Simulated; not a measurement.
`C[S][Zn][S]C` + `C=CC(C)C` → `C=C(C)C(C)C` + `C[S][Zn][SH]`  (formal exchange of groups at a C–S bond)

Program: an electronic-structure code. Geometries: PBE0-D4/def2-TZVP. ΔE: electronic, gas phase. CCSD(T)/CBS is the MP2 limit (def2-TZVPP, def2-QZVPP) plus CCSD(T) − MP2 in def2-TZVPP, frozen cores. Functionals use def2-TZVPP. Scalar relativity is left out up to krypton. One conformer a species, not always the lowest.

```json
{"level": "r2SCAN-D4", "ΔE (eV)": "-0.38"}
{"level": "PBE0", "ΔE (eV)": "-0.36"}
{"level": "HF/def2-TZVPP", "ΔE (eV)": "-0.36"}
{"level": "CCSD(T)/def2-TZVPP", "ΔE (eV)": "-0.42"}
```

What does CCSD(T)/CBS give? (Best estimate.)

Computed: -0.39 eV. The listed levels differ from it by 0.01, 0.03, 0.03, -0.03 eV.

Largest T1 diagnostic among the species: 0.014.

From PBE to PBE0 (25 % exact exchange), in def2-TZVPP and without D4, ΔE moves by −0.03 eV. In def2-TZVPP, CCSD(T) changes the Hartree–Fock value by −0.06 eV (the triples alone add +0.00 eV) and MP2 by −0.07 eV. The D4 term adds −0.04 eV with B3LYP and −0.03 eV with PBE0; it sums over pairs of atoms, weighted by their polarisabilities, and B3LYP, whose exchange is more repulsive, gets the larger term.

B3LYP here is the variant with VWN-RPA as its local correlation; programs differ in this.

Wall times of runs on species here: CCSD(T)/def2-TZVPP single point (2 runs), 28 s to 17 min each. They ran on 2 to 4 threads of AMD EPYC 7R13 or Arm Neoverse V1, plus one NVIDIA H100 GPU for one of the runs. Shared hosts and GPUs; development build.
